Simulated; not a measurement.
**Energy profile**

The step: CH₆InNO ([CH3][In]([NH2])[OH]) → CH₃InO ([CH3][In][O]) + NH₃ (still joined by a long In–N bond); bonds formed: N2–H4; bonds broken: O3–H4; bonds weakened to dative contacts: In1–N2 (atoms numbered as in the saddle structure below).

```
10
angstrom
In -0.4121 -0.2839 -0.5639
N 1.4323 -1.0337 0.5386
O 0.1075 -1.9632 -1.2949
H 1.0411 -1.7944 -0.3484
C -1.3625 1.5427 -0.1137
H 1.3957 -1.4096 1.4784
H 2.3554 -0.6415 0.3974
H -2.3244 1.6088 -0.6198
H -1.5085 1.6094 0.9643
H -0.7244 2.3652 -0.4381
```

Electronic energies by CCSD(T) at an estimated basis limit (MP2 extrapolated from triple and quadruple zeta, plus CCSD(T) − MP2 in triple zeta), on PBE0-D4/def2-TZVP structures; CH$_{6}$InNO, singlet; no counterpoise correction. Program: an electronic-structure code. Basis: def2-TZVPP and def2-QZVPP. Cores are frozen in the correlated methods. Filled d shells of the heavier atoms are correlated. Core potentials replace the inner electrons of the atoms past krypton. The def2 sets are not built for correlating such inner shells, so the correlated values are less sure here. Extrapolation: Hartree–Fock as exp(−7.88 √X), correlation as X^−2.97.

Q: Give the profile in kJ/mol, counted from the start structure. (An estimate is asked for; the value comes from the calculation.)

A: Computed:
```csv
point,kJ/mol
start structure,0.0
saddle,160.5
end structure,126.6
"separated: CH$_{3}$InO (linked as [CH3][In][O]; In1, O3, C5, H8, H9, H10; singlet) + NH$_{3}$ (N2, H4, H6, H7; singlet)",190.0
```

No T1 diagnostic of these runs exceeds 0.028. The T1 diagnostic is large here, which may signal multireference character or strong orbital relaxation, so CCSD(T) is less sure.

For scale, one of the runs: CCSD(T)/def2-TZVPP, 227 basis functions, launched by `dft run in.yaml --threads 4 --pin off --events-out ev --progress --plain --max-ram 9574MiB`. Time: 2.3 min of wall clock on 4 CPU threads of an Arm Neoverse V1; the host was shared. Peak host memory: 4.3 GiB.
